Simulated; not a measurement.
Task: The californium ion Cf2+ is in [Rn] 5f10. Calculated with a radial shooting solver on a logarithmic mesh with Libxc functionals: scalar-relativistic Kohn-Sham, r2SCAN, spin-polarised, spherical densities, finite nucleus; meta-GGA in the generalised Kohn-Sham scheme; Fermi nuclear charge, rms radius of each element as measured or else 0.836 A^(1/3) + 0.57 fm. Open shells are filled with parallel spins first. One electron is removed from 5d, 5f, 6s, 6p in turn, with full relaxation. Which removal costs least, and what does each cost?

Result: 5f 23.297 eV; 6p 43.860 eV; 6s 76.418 eV; 5d 149.11 eV. The 5f electron leaves first.

Time and hardware: 5 timed runs behind this needed 0.67 to 0.71 s of wall time each (median 0.68 s), on one thread (processor not recorded).
